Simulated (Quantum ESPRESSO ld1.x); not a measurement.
Results of a calculation; reference values are marked as such.
Question: Ra84+, 4 electrons, occupied as [He] 2s1 3p1 (not the ground configuration). Code: ld1.x of Quantum ESPRESSO 7.5. Model: scalar-relativistic Kohn-Sham, LDA (Slater exchange, Perdew-Wang correlation), spin-polarised, spherical densities, point nucleus; open shells are filled with parallel spins first. Some entries of the table are withheld. Estimate them.

| orbital | occ. | eigenvalue (eV) | <r> (bohr) |
|---|---|---|---|
| 1s up | 1 | (1) | 0.01450 |
| 1s down | 1 | (2) | 0.01450 |
| 2s up | 1 | -29180.8 | 0.05887 |
| 2s down | 0 | -29027.7 | 0.05888 |
| 3p up | 1 | -11573.3 | (3) |
| 3p down | 0 | -11478.7 | (4) |

Answer: 
(1) 1s up eigenvalue (eV): -115903
(2) 1s down eigenvalue (eV): -115856
(3) 3p up <r> (bohr): 0.1368
(4) 3p down <r> (bohr): 0.1372

The calculation behind this took 0.58 s of wall time on one thread (processor not recorded).
